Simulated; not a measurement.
Gas-phase electronic energies from the program, PBE0-D4/def2-TZVP geometries. CCSD(T)/CBS is the MP2 limit (def2-TZVPP, def2-QZVPP) plus CCSD(T) − MP2 in def2-TZVPP, frozen cores. This one scheme is used for every species. DFT in def2-TZVPP. B3LYP here is the variant with VWN-RPA as its local correlation; programs differ in this. For Ge, Se outer-core shells are correlated without core-valence functions, which leaves a few kJ/mol of doubt a bond. Scalar relativity is left out up to krypton. Each species was taken in one conformer, which may not be the lowest.

Reaction (cleavage of the Ge–B bond): `C[BH][GeH2][CH3]` + H₂Se → `[CH3][GeH2][SeH]` + `BC`

`C[BH][GeH2][CH3]`:

```xyz
13

C    -2.083    0.207   -1.163
B    -1.114    0.217    0.047
Ge    0.946    0.284   -0.125
C     1.880   -0.701    1.293
H    -1.660   -0.118   -2.115
H    -2.355    1.271   -1.286
H    -3.029   -0.307   -0.974
H    -1.579    0.273    1.154
H     1.377    1.770   -0.033
H     1.442   -0.223   -1.499
H     2.959   -0.577    1.196
H     1.571   -0.331    2.271
H     1.646   -1.765    1.235
```

H₂Se:

Z-matrix (Å, degrees):
```
Se
H 1 1.467
H 1 1.467 2 91.2
```

`[CH3][GeH2][SeH]`:

Cartesian coordinates in Å:
```
C 1.135 0.455 0.340
Ge -0.248 -0.684 -0.426
Se -2.337 -0.273 0.601
H 0.895 1.504 0.164
H 1.200 0.284 1.414
H 2.100 0.233 -0.119
H 0.016 -2.172 -0.142
H -0.374 -0.457 -1.943
H -2.388 1.111 0.112
```

`BC`:

```xyz
7

B     0.196    0.193   -0.835
C    -0.184   -0.076    0.642
H    -0.527   -0.148   -1.729
H     1.250    0.686   -1.120
H    -1.255   -0.149    0.840
H     0.225   -1.085    0.831
H     0.295    0.579    1.371
```

```csv
level,ΔE (kJ/mol),difference from CCSD(T)/CBS
PBE-D4,-65.9,5.0
ωB97M-V,-73.6,-2.7
PBE0,-70.8,0.1
B3LYP,-73.5,-2.6
CCSD/def2-TZVPP,-70.9,0.0
HF/def2-QZVPP,-88.3,-17.4
MP2/def2-QZVPP,-79.0,-8.1
HF/CBS(def2),-88.3,-17.4
MP2/CBS(def2),-79.3,-8.4
CCSD/CBS(def2),-71.8,-0.9
CCSD(T)/CBS,-70.9,0
```

Largest T1 diagnostic among the species: 0.011.

From PBE to PBE0 (25 % exact exchange), in def2-TZVPP and without D4, ΔE moves by −4.8 kJ/mol. In def2-TZVPP, CCSD(T) changes the Hartree–Fock value by +17.9 kJ/mol (the triples alone add +0.9 kJ/mol) and MP2 changes it by +9.5 kJ/mol.

CCSD(T)/CBS has its own doubt, a few kJ/mol and more with outer-core shells, so smaller differences from it don't rank the levels.

Wall-clock times of runs on species here (3 to 13 atoms): PBE-D4/def2-TZVPP single point (4 runs), 0.8 to 2.9 s each on 2 to 4 threads; B97M-V/def2-TZVPP single point (3 runs), 2.3 to 3.5 s each on 2 to 4 threads; wB97M-V/def2-TZVPP single point (4 runs), 1.8 to 14 s each on 2 to 4 threads; PBE0-D4/def2-TZVP relaxation (4 runs), 3.7 to 78 s each on 2 to 4 threads; MP2/def2-QZVPP single point (2 runs), 12 to 35 s each on 4 threads; PBE0-D4/def2-TZVP vibrational analysis (3 runs), 4.5 to 64 s each on 2 to 4 threads. They ran on AMD EPYC 7R13 or Arm Neoverse V1 (where recorded). Some hosts were shared, so the times are rough. The program was a development build.
